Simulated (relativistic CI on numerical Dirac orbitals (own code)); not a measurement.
**Electric-dipole lines of Ts CXII**

Method of calculation: Dirac-Coulomb-Breit CI, KLI orbitals optimised for each configuration, model QED, unscaled Slater integrals (own radial code, finite nucleus).

Configurations in the expansion (outside the closed core 1s2): 2s2 2p2, 2s 2p3, 2p4, 2s2 2p 3s, 2s2 2p 3p, 2s2 2p 3d, 2p3 3s, 2s 2p2 3s, 2p3 3p, 2s2 2p 4s, 2s2 3s2, 2p3 3d, 2s2 2p 4p, 2s 2p2 3p, 2s2 2p 4d, 2s2 2p 4f. Levels of other configurations are missing.

| λ vac (nm) | Lower | Upper | A (s⁻¹) | E lower (eV) | E upper (eV) |
| --- | --- | --- | --- | --- | --- |
| 0.03130 | 2s2 2p2 3P_0 [1] | 2s2 2p 3d 3D°_1 [27] | 1.57e+16 | 0.0 | 39614.3 |
| 0.03463 | 2s2 2p2 1D_2 [3] | 2s 2p2 3p 3P°_2 [65] | 4.35e+15 | 14503.0 | 50302.8 |
| 0.03478 | 2s2 2p2 1D_2 [3] | 2s 2p2 3p 3D°_3 [60] | 5.11e+15 | 14503.0 | 50152.7 |
| 0.03478 | 2s2 2p2 3P_1 [2] | 2s 2p2 3p 5D°_2 [59] | 3.27e+15 | 14497.5 | 50140.8 |
| 0.03480 | 2s2 2p2 3P_0 [1] | 2s 2p2 3p 3P°_1 [22] | 5.23e+15 | 0.0 | 35631.9 |
| 0.03611 | 2s2 2p2 3P_1 [2] | 2s2 2p 4d 3P°_2 [44] | 3.11e+15 | 14497.5 | 48828.6 |
| 0.03612 | 2s2 2p2 1D_2 [3] | 2s2 2p 4d 3F°_3 [45] | 3.41e+15 | 14503.0 | 48828.7 |
| 0.04783 | 2s2 2p2 3P_1 [2] | 2s2 2p 3d 3P°_2 [31] | 9.22e+15 | 14497.5 | 40416.7 |
| 0.04785 | 2s2 2p2 1D_2 [3] | 2s2 2p 3d 3F°_3 [30] | 1.02e+16 | 14503.0 | 40416.6 |
| 0.04942 | 2s2 2p2 1D_2 [3] | 2s2 2p 3d 3F°_2 [26] | 1.55e+15 | 14503.0 | 39590.3 |
| 0.06017 | 2s2 2p2 3P_2 [6] | 2s2 2p 3s 1P°_1 [51] | 2.39e+15 | 29182.0 | 49787.7 |
| 0.06020 | 2s 2p3 3D°_3 [9] | 2s 2p2 3s 3D_2 [57] | 2.05e+15 | 29510.9 | 50104.6 |
| 0.06023 | 2s2 2p2 3P_2 [6] | 2s2 2p 3s 3P°_2 [50] | 1.44e+15 | 29182.0 | 49767.5 |
| 0.06040 | 2s2 2p2 1D_2 [3] | 2s2 2p 3s 3P°_1 [17] | 2.39e+15 | 14503.0 | 35029.1 |
| 0.06042 | 2s 2p3 3D°_3 [9] | 2s 2p2 3s 3D_3 [55] | 1.28e+15 | 29510.9 | 50031.5 |
| 0.06046 | 2s 2p3 3P°_2 [4] | 2s 2p2 3s 5P_1 [20] | 2.42e+15 | 14981.2 | 35489.5 |
| 0.08090 | 2s2 2p2 3P_2 [6] | 2s 2p3 1P°_1 [33] | 2.86e+15 | 29182.0 | 44507.8 |
| 0.08121 | 2s 2p3 3P°_2 [4] | 2p4 3P_2 [14] | 1.66e+15 | 14981.2 | 30247.5 |
| 0.08138 | 2s2 2p2 3P_1 [2] | 2s 2p3 3S°_1 [13] | 1.18e+15 | 14497.5 | 29732.4 |
| 0.08139 | 2s2 2p2 3P_1 [2] | 2s 2p3 3P°_1 [12] | 1.91e+15 | 14497.5 | 29730.5 |
| 0.08141 | 2s2 2p 3s 3P°_1 [17] | 2s 2p2 3s 1D_2 [63] | 1.97e+15 | 35029.1 | 50258.6 |
| 0.08141 | 2s2 2p2 1D_2 [3] | 2s 2p3 3S°_1 [13] | 1.70e+15 | 14503.0 | 29732.4 |
| 0.08145 | 2s2 2p2 1D_2 [3] | 2s 2p3 1D°_2 [11] | 3.06e+15 | 14503.0 | 29725.4 |
| 0.08148 | 2s 2p3 1P°_1 [5] | 2p4 1S_0 [15] | 3.38e+15 | 15163.3 | 30379.6 |
| 0.08161 | 2s2 2p 3p 3D_1 [18] | 2s 2p2 3p 3F°_2 [67] | 1.74e+15 | 35143.2 | 50334.5 |
| 0.08177 | 2s2 2p2 3P_0 [1] | 2s 2p3 1P°_1 [5] | 2.22e+15 | 0.0 | 15163.3 |
| 0.08180 | 2s 2p3 1D°_2 [11] | 2p4 1D_2 [35] | 3.06e+15 | 29725.4 | 44882.3 |
| 0.08183 | 2s 2p3 3P°_1 [12] | 2p4 1D_2 [35] | 1.15e+15 | 29730.5 | 44882.3 |
| 0.08187 | 2s 2p3 3S°_1 [13] | 2p4 3P_1 [34] | 2.82e+15 | 29732.4 | 44876.6 |
| 0.08187 | 2s2 2p2 3P_2 [6] | 2s 2p3 3P°_2 [32] | 1.65e+15 | 29182.0 | 44325.8 |
| 0.08220 | 2s 2p3 1P°_1 [5] | 2p4 3P_2 [14] | 1.62e+15 | 15163.3 | 30247.5 |
| 0.08261 | 2s2 2p2 1D_2 [3] | 2s 2p3 3D°_3 [9] | 5.31e+14 | 14503.0 | 29510.9 |
| 0.08274 | 2s2 2p2 3P_1 [2] | 2s 2p3 5S°_2 [8] | 5.30e+14 | 14497.5 | 29482.6 |
| 0.13267 | 2s2 2p 3p 3D_2 [24] | 2s2 2p 4d 3F°_3 [45] | 1.07e+15 | 39483.4 | 48828.7 |
| 0.13274 | 2s2 2p 3p 3P_1 [25] | 2s2 2p 4d 3P°_2 [44] | 9.64e+14 | 39487.9 | 48828.6 |
| 0.13398 | 2s2 2p 3d 3F°_2 [26] | 2s2 2p 4f 3G_3 [46] | 2.21e+15 | 39590.3 | 48844.5 |
| 0.13431 | 2s2 2p 3d 3D°_1 [27] | 2s2 2p 4f 3F_2 [47] | 1.98e+15 | 39614.3 | 48845.8 |
| 0.14440 | 2s2 2p 3d 3P°_2 [31] | 2s2 2p 4f 3D_3 [49] | 2.06e+15 | 40416.7 | 49002.8 |
| 0.14441 | 2s2 2p 3d 3F°_3 [30] | 2s2 2p 4f 3G_4 [48] | 2.16e+15 | 40416.6 | 49002.3 |
| 0.17382 | 2s2 2p 3p 3D_2 [24] | 2s2 2p 4s 3P°_1 [36] | 6.23e+14 | 39483.4 | 46616.5 |
| 0.27816 | 2s 2p2 3s 5P_1 [20] | 2s 2p2 3p 3P°_2 [28] | 2.68e+14 | 35489.5 | 39946.7 |
| 0.27835 | 2s2 2p 3s 3P°_1 [17] | 2s2 2p 3p 3D_2 [24] | 2.68e+14 | 35029.1 | 39483.4 |
| 0.27879 | 2s2 2p 3p 3D_1 [18] | 2s2 2p 3d 3F°_2 [26] | 2.00e+14 | 35143.2 | 39590.3 |
| 0.68259 | 2s2 2p 4s 3P°_1 [36] | 2s2 2p 4p 3D_2 [40] | 6.32e+13 | 46616.5 | 48432.8 |
| 0.68413 | 2s2 2p 4p 3D_1 [38] | 2s2 2p 4d 3F°_2 [42] | 5.75e+13 | 46661.8 | 48474.1 |

Terms are leading LS components. Brackets give the number of a level in order of energy, since labels repeat. The list gives strong lines, with weight on those to low levels, without lines whose two gauges differ by over a factor of 2.5, among the lowest 68 of 219 levels, so that lines to higher ones, which can be the strongest, are missing. Levels whose partners in the same complex of configurations lie outside the list can be far off, and so can their lines. Rates are taken at the computed energies, electric ones in the length gauge.

At this charge energies of transitions that change n are usually good to better than 1 %, and those within a shell (Δn = 0) to a few per cent.

LS names give the leading component of a level, which can be under half, so a name can repeat, a term be missing and a line seem to break the LS rules.

Cost: the calculation behind this took 0.83 s of wall time on one thread (processor not recorded).
